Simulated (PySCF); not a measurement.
Order these species by their calculated properties.

All species are isolated and taken at one optimised geometry, non-relativistic unless stated. Electronic properties by PySCF.

The conformers computed, where there is a choice (atom-mapped SMILES and torsion angles):
- `[CH3:1][O:2]/[C:3]([SiH3:4])=[C:5](/[C:6](=[O:7])[F:8])[C:9]([F:10])([F:11])[F:12]`: C1–O2–C3–Si4 1°, C3–C5–C6–O7 0°, C3–C5–C9–F10 121°
- `[CH3:1][P:2]([CH3:3])[CH2:4][CH2:5][P:6]([CH3:7])[CH3:8]`: C1–P2–C4–C5 177°, P2–C4–C5–P6 180°, C4–C5–P6–C7 -177°
- `[CH2:1]=[CH:2][C:3](=[CH2:4])[C:5](=[O:6])[N:7]([CH3:8])[CH3:9]`: C1–C2–C3–C4 -177°, C2–C3–C5–O6 -97°, C3–C5–N7–C8 2°
- `[CH2:1]=[C:2]1[CH2:3][CH2:4][C@H:5]1[NH:6][C:7]([CH3:8])=[O:9]`: C4–C5–N6–C7 -130°, C5–N6–C7–C8 -179°
- `[CH3:1][Si:2]([CH3:3])([CH3:4])[Si:5]([CH3:6])([CH3:7])[Cl:8]`: C1–Si2–Si5–C6 58°
- `[CH3:1][CH2:2][CH2:3][N:4]([CH3:5])[SiH2:6][PH2:7]`: C1–C2–C3–N4 -179°, C2–C3–N4–C5 -78°, C3–N4–Si6–P7 176°, H–P7–Si6–N4 -165°, H–P7–Si6–N4 -72°
- `[CH3:1][CH:2]([CH3:3])[N+:4](=[O:5])[O-:6]`: C1–C2–N4–O5 -119°
- `[CH3:1][CH:2]([CH3:3])[CH2:4][PH:5][P:6]([CH3:7])[CH3:8]`: C1–C2–C4–P5 -63°, C2–C4–P5–P6 -151°, C4–P5–P6–C7 175°
- `[CH:1]#[C:2][c:3]1[p:4][cH:5][p:6][cH:7][c:8]1[C:9](=[O:10])[O:11][CH3:12]`: C7–C8–C9–O10 -53°, C8–C9–O11–C12 179°

The conformers of `CCCP(C)CCP` aren't listed.

Task: Rank by HOMO energy, lowest first (PBE0/pcSseg-1 at GFN2-xTB geometries).
A. `P(C)(CCP(C)C)C`
B. `C=C1CC[C@H]1NC(C)=O`
C. `CCCP(C)CCP`
D. `CCCN(C)[SiH2]P`
E. `C=CC(=C)C(=O)N(C)C`
F. `C[Si](C)(C)[Si](C)(C)Cl`
G. `CC(C)[N+](=O)[O-]`
H. `C(=C(\OC)[SiH3])(/C(=O)F)C(F)(F)F`

Result: G (-8.50 eV), H (-8.15 eV), F (-7.45 eV), B (-7.06 eV), E (-6.80 eV), A (-6.43 eV), D (-6.32 eV), C (-6.09 eV).

Task: Give the two extremes of that set in hartree.

Result: `CC(C)[N+](=O)[O-]`: -0.312 Eh; `CCCP(C)CCP`: -0.224 Eh.

Task: Rank by HOMO–LUMO gap, lowest first (PBE0/pcSseg-1 at GFN2-xTB geometries).
A. `C[Si](C)(C)[Si](C)(C)Cl`
B. `CC(C)CPP(C)C`
C. `CCCN(C)[SiH2]P`
D. `C#Cc1pcpcc1C(=O)OC`

Result: D (4.45 eV), B (6.36 eV), C (6.83 eV), A (7.75 eV).

Task: Give the two extremes of that set in kcal/mol.

Result: `C#Cc1pcpcc1C(=O)OC`: 103 kcal/mol; `C[Si](C)(C)[Si](C)(C)Cl`: 179 kcal/mol.

Task: Rank by smallest rotational constant, lowest first (GFN2-xTB).
A. `CC(C)CPP(C)C`
B. `CCCN(C)[SiH2]P`
C. `C=C1CC[C@H]1NC(C)=O`
D. `C#Cc1pcpcc1C(=O)OC`
E. `CP(C)CCP(C)C`

Result: D (0.407 GHz), E (0.517 GHz), A (0.572 GHz), B (0.668 GHz), C (0.868 GHz).

Task: By how much do the two ends of that ranking differ?

Result: By 0.461 GHz, between `C=C1CC[C@H]1NC(C)=O` and `C#Cc1pcpcc1C(=O)OC`.

Task: Rank by dipole moment, highest first (PBE0/pcSseg-1 at GFN2-xTB geometries).
A. `CCCN(C)[SiH2]P`
B. `C1(CC[C@H]1NC(=O)C)=C`
C. `CC(C)CPP(C)C`
D. `C[Si](C)(C)[Si](C)(C)Cl`
E. `FC(/C(C(F)=O)=C(\OC)[SiH3])(F)F`

Result: E (4.77 D), B (3.77 D), D (2.23 D), A (1.29 D), C (0.33 D).

Task: By how much do the two ends of that ranking differ?

Result: By 4.44 D, between `CO/C([SiH3])=C(/C(=O)F)C(F)(F)F` and `CC(C)CPP(C)C`.

Run times: 10 timed runs behind this (PBE0/pcSseg-1 NMR shielding; inputs of 13 to 24 atoms) took 14 s to 2.9 min of wall time each (median 55 s), on one thread of Arm Neoverse V2 or Intel Xeon at 2.5 GHz (where recorded). Some hosts were shared, so the times are rough.
